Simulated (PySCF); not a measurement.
# Dipole response of At²⁺ (astatine, charge +2)

[Xe] 4f14 5d10 6s2 6p3, high-spin 4S determinant. Calculation: PySCF 2.14, in aug-cc-pwCVTZ-DK3 (11s10p8d5f1g, 125 functions); the spin-free X2C one-electron Hamiltonian (Gaussian nucleus). Coupled (time-dependent) response in atomic units; α is the mean over directions.

```csv
method,mean α (bohr³),C₆ (like pair),S(−4)
MN15,15.19,122.8,40.36
```

S(−4) is the Cauchy moment in α(ω) = α(0) + S(−4) ω² + …

α(iu) at MN15:

| u (hartree) | α(iu) (bohr³) |
| --- | --- |
| 0 | 15.19 |
| 0.0500 | 15.09 |
| 0.100 | 14.80 |
| 0.200 | 13.76 |
| 0.300 | 12.37 |
| 0.500 | 9.532 |
| 0.750 | 6.873 |
| 1.00 | 5.167 |
| 1.50 | 3.303 |
| 2.00 | 2.349 |
| 3.00 | 1.396 |
| 5.00 | 0.6613 |

For an ion, C₆ is the dispersion term alone; charge-induced terms of lower order in 1/R come first.

Spin-orbit coupling, which splits the p, d and f shells strongly at this Z, is absent. Spin-orbit coupling is strong in this species (close to jj coupling), so the high-spin LS determinant is a model state, not a physical level.
